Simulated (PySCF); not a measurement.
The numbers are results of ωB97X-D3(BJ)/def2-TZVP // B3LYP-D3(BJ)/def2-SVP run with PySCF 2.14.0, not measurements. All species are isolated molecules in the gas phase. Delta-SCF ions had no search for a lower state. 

Reference species: [In(CH3)3(CO)] (neutral, multiplicity 1).

- vertical ionisation energy (Delta-SCF) = 8.94 eV
- HOMO = -9.19 eV
- dipole moment = 1.15 D
- HOMO–LUMO gap = 9.96 eV

After one change: the vertical ionisation energy (Delta-SCF) decreases by 0.44 eV; the HOMO goes up by 0.43 eV; the dipole moment rises by 4.01 D; the HOMO–LUMO gap goes up by 0.33 eV.

Q: What was changed between the two runs? The new species is one of these.
(A) [In(CH3)3(NH3)]
(B) [In(CH3)3(NCH)]
(C) [In(CH3)3(CH3CN)]

A: B, [In(CH3)3(NCH)]
